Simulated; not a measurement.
Correlation energies from several functionals, in hartree. Species: Hf4+ [Xe] 4f14; Ac3+ [Rn]; He [He]; Zn [Ar] 3d10 4s2; Ag+ [Kr] 4d10. All-electron calculation, non-relativistic Kohn-Sham, exchange-only LDA, spin-polarised, spherical densities, point nucleus. Program: a radial shooting solver on a logarithmic mesh with Libxc functionals. Every spin shell is full or empty, so the densities are truly spherical. Functionals are evaluated on that one density, not self-consistently.

| functional | Hf4+ | Ac3+ | He | Zn | Ag+ |
|---|---|---|---|---|---|
| PW92 | -7.1706 | -9.1849 | -0.11055 | -2.6504 | -4.4080 |
| VWN5 | -7.2007 | -9.2211 | -0.11092 | -2.6627 | -4.4275 |
| PZ | -7.1749 | -9.1961 | -0.11039 | -2.6463 | -4.4058 |
| Wigner | -3.7058 | -4.6731 | -0.095166 | -1.5839 | -2.4681 |
| Chachiyo | -7.0916 | -9.0893 | -0.10753 | -2.6094 | -4.3488 |
| LYP | -3.7317 | -4.7391 | -0.043400 | -1.4292 | -2.3435 |
| PW91 | -4.4712 | -5.8187 | -0.044591 | -1.5185 | -2.6496 |
| SCAN | -4.2043 | -5.4479 | -0.037539 | -1.4241 | -2.4490 |
| B95 | -5.1856 | -6.7817 | -0.041166 | -1.6734 | -2.9776 |
| Tao-Mo | -4.0604 | -5.3068 | -0.028407 | -1.3335 | -2.3676 |

Timing: 5 timed runs behind this took 0.1 to 0.41 s of wall time each (median 0.29 s), on one thread (processor not recorded).
